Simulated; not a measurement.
Results of a calculation; reference values are marked as such.
Question: Ionisation of Db+, [Rn] 5f14 6d2 7s2, to Db2+, [Rn] 5f14 6d2 7s1, under several functionals. Scalar-relativistic Kohn-Sham, spin-unpolarised, spherical densities, finite nucleus; a radial shooting solver on a logarithmic mesh with Libxc functionals. Known Delta-SCF values: TASK exchange with Perdew-Wang LDA correlation 17.102 eV; AM05 16.951 eV; RPBE 16.821 eV. What does Wu-Cohen GGA give, and what is its highest occupied eigenvalue?

Answer: 17.030 eV by Delta-SCF; the 6d eigenvalue is -10.723 eV. NIST: 14 eV (theoretical).

Beside tabulated values, note that spin-unpolarised runs miss the spin-polarisation part of the exchange energy of open shells, and scalar-relativistic runs lack spin-orbit coupling.

Timing: 14 timed runs behind this needed 0.12 to 0.15 s of wall time each (median 0.14 s), on one thread (processor not recorded).
